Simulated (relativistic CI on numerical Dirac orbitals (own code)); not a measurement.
# Hyperfine structure of Th⁵³⁺, mass number 229

Method of calculation: Dirac-Coulomb-Breit CI, orbitals from a KLI potential per configuration, model QED (radiative potential, 1s self-energy scaled to tabulated hydrogen-like ionisation energies), unscaled Slater integrals (own radial code, finite nucleus).

Configuration list (outside the closed core [Ar] 3d10): 4s²4p⁶4d, 4s²4p⁶4f, 4s²4p⁵4d², 4s²4p⁵4d4f, 4s4p⁶4d², 4s4p⁶4d4f, 4s²4p⁶5s, 4s²4p⁶5p, 4p⁶4d³, 4p⁵4d⁴, 4p⁵4d³4f, 4s4p⁶4f², 4s4p⁵4f³, 4p⁶4f³. Double excitations out of closed p, d and f shells are left out; levels of such configurations are missing from the list, as are those of other unlisted configurations, and high levels can miss mixing partners.

Nuclear spin I = 5/2, μ = 0.46 μN, Q = 3.11 b (tables of Stone and Pyykkö). The electronic factors are computed for point nuclear moments, without core polarisation or the Bohr-Weisskopf and QED corrections.

```tsv
Level	E (cm⁻¹)	A (MHz)	B (MHz)
4s²4p⁶4d ²D3/2	0	11840	148000
4s²4p⁶4d ²D5/2	437349	4551	162000
4s²4p⁵4d² ⁴D°1/2	1726866	1851	
4s²4p⁵4d² ⁴G°9/2	2148712	11950	-755000
4s²4p⁵4d² ²H°11/2	2197639	11530	-545000
```

Levels with J = 0, under 50 % of one LS term, or S terms without an open s electron are left out. Small factors come from cancelling terms and can be off by tens of per cent or more.

At this charge energies of transitions that change n are usually good to better than 1 %, and those within a shell (Δn = 0) to a few per cent.

**Question.** Give the hyperfine levels of 4s²4p⁶4d ²D3/2 relative to its centre of gravity.

**Answer.** With K = F(F + 1) − I(I + 1) − J(J + 1), E = AK/2 + B[¾K(K + 1) − I(I + 1)J(J + 1)]/[2I(2I − 1)J(2J − 1)]: F = 1: 41220, F = 2: -53240, F = 3: -84170, F = 4: 81300 MHz.

LS names give the leading component of a level, which can be under half, so a name can repeat, a term be missing and a line seem to break the LS rules.

Run time: the calculation behind this took 1.7 s (wall time) on one thread of Arm Neoverse V1. The host was shared with other jobs, which can slow a run.
